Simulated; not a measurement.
A run on C$_{7}$H$_{14}$O, SMILES `C[C@H]1CC[C@H](O)CC1` with other settings.

```yaml
crystal:
  periodic: [false, false, false]
  atoms:
    - {symbol: C, position_ang: [0.137671, -2.586436, -0.242495]}
    - {symbol: C, position_ang: [-0.209453, -1.110204, -0.320353]}
    - {symbol: C, position_ang: [-0.614932, -0.556900, 1.041491]}
    - {symbol: C, position_ang: [-0.938870, 0.929054, 0.984773]}
    - {symbol: C, position_ang: [0.217277, 1.730964, 0.411467]}
    - {symbol: O, position_ang: [-0.063848, 3.117327, 0.374486]}
    - {symbol: C, position_ang: [0.620300, 1.193568, -0.951323]}
    - {symbol: C, position_ang: [0.943136, -0.292572, -0.893238]}
    - {symbol: H, position_ang: [0.402665, -2.986143, -1.224828]}
    - {symbol: H, position_ang: [-0.699725, -3.173158, 0.144147]}
    - {symbol: H, position_ang: [0.991563, -2.748308, 0.423002]}
    - {symbol: H, position_ang: [-1.068871, -0.992473, -0.996372]}
    - {symbol: H, position_ang: [0.209696, -0.722608, 1.747709]}
    - {symbol: H, position_ang: [-1.470746, -1.115627, 1.433269]}
    - {symbol: H, position_ang: [-1.190385, 1.315603, 1.976079]}
    - {symbol: H, position_ang: [-1.820828, 1.087111, 0.347896]}
    - {symbol: H, position_ang: [1.074642, 1.641847, 1.089746]}
    - {symbol: H, position_ang: [-0.814476, 3.251014, -0.211771]}
    - {symbol: H, position_ang: [1.471110, 1.767129, -1.328840]}
    - {symbol: H, position_ang: [-0.211633, 1.360120, -1.650317]}
    - {symbol: H, position_ang: [1.830335, -0.447665, -0.264717]}
    - {symbol: H, position_ang: [1.205369, -0.661624, -1.889790]}
basis:
  gaussian: {orbitals: "6-31++G**", fitting: {mean_field: def2-universal-jkfit}, nuclear_model: gaussian}
hamiltonian: {xc: {name: PBEsol}, dispersion: d4}
scf: {lower_state_search: full}
output: {forces: true}
```

```sh
$ dft run in.yaml --threads 2 --pin off --events-out ev --progress --plain --max-ram 22528MiB --backend cpu
```

Shortened log:

```
Functional definition: PBEsol
854 factors; integrals over basis functions are off by at most 2.1e-1 eV
mean field evaluation 1: about -9452.8170 eV, gradient 1.1e2 eV
mean field evaluation 2: about -9452.8102 eV, gradient 1.1e2 eV
mean field evaluation 4: about -9481.7325 eV, gradient 2.8e1 eV
mean field evaluation 8: about -9483.5843 eV, gradient 5.3e-1 eV
mean field evaluation 16: about -9483.5849 eV, gradient 2.0e-4 eV
mean field -9483.58488523 eV, -348.5153163275 hartree, gradient 7.2e-5 eV, S^2 0.000000; 0 other end points of the search recorded, 0 dependent functions left out
reference -9483.58500209 eV, -348.5153206221 hartree; 32, 32 occupied and 204, 204 virtual orbitals, 854 factors
Total energy: -9483.77213816 eV, -348.5221977458 hartree
Atom 0 at     0.137671    -2.586436    -0.242495 Å, force    -0.074480     0.216923    -0.030330 eV/Å
Atom 1 at    -0.209453    -1.110204    -0.320353 Å, force     0.200948    -0.068599     0.152439 eV/Å
Atom 2 at    -0.614932    -0.556900     1.041491 Å, force    -0.038427     0.135969    -0.231231 eV/Å
Atom 3 at    -0.938870     0.929054     0.984773 Å, force     0.222930    -0.121774    -0.024558 eV/Å
Atom 4 at     0.217277     1.730964     0.411467 Å, force    -0.176786    -0.091394    -0.154857 eV/Å
Atom 5 at    -0.063848     3.117327     0.374486 Å, force     0.558875     0.319468     0.493708 eV/Å
Atom 6 at     0.620300     1.193568    -0.951323 Å, force     0.041825    -0.152400     0.200310 eV/Å
Atom 7 at     0.943136    -0.292572    -0.893238 Å, force    -0.249895     0.100071     0.031356 eV/Å
Atom 8 at     0.402665    -2.986143    -1.224828 Å, force     0.109110    -0.167960    -0.382033 eV/Å
Atom 9 at    -0.699725    -3.173158     0.144147 Å, force    -0.322659    -0.241207     0.154147 eV/Å
Atom 10 at     0.991563    -2.748308     0.423002 Å, force     0.340534    -0.065246     0.265318 eV/Å
Atom 11 at    -1.068871    -0.992473    -0.996372 Å, force    -0.356092     0.060035    -0.278555 eV/Å
Atom 12 at     0.209696    -0.722608     1.747709 Å, force     0.345012    -0.076595     0.285840 eV/Å
Atom 13 at    -1.470746    -1.115627     1.433269 Å, force    -0.342160    -0.238627     0.169648 eV/Å
Atom 14 at    -1.190385     1.315603     1.976079 Å, force    -0.110209     0.171499     0.398564 eV/Å
Atom 15 at    -1.820828     1.087111     0.347896 Å, force    -0.356976     0.063034    -0.266476 eV/Å
Atom 16 at     1.074642     1.641847     1.089746 Å, force     0.358975    -0.035933     0.284163 eV/Å
Atom 17 at    -0.814476     3.251014    -0.211771 Å, force    -0.625744     0.114087    -0.488352 eV/Å
Atom 18 at     1.471110     1.767129    -1.328840 Å, force     0.337946     0.247512    -0.157880 eV/Å
Atom 19 at    -0.211633     1.360120    -1.650317 Å, force    -0.345016     0.065019    -0.281347 eV/Å
Atom 20 at     1.830335    -0.447665    -0.264717 Å, force     0.362850    -0.073560     0.263682 eV/Å
Atom 21 at     1.205369    -0.661624    -1.889790 Å, force     0.119437    -0.160321    -0.403552 eV/Å
Dipole moment:    -0.168912    -0.311268    -0.178565 e Å
```

Hardware: 2 threads of an AMD EPYC 7R13 on a shared host. Wall time 5.5 s, peak host memory 0.44 GiB.
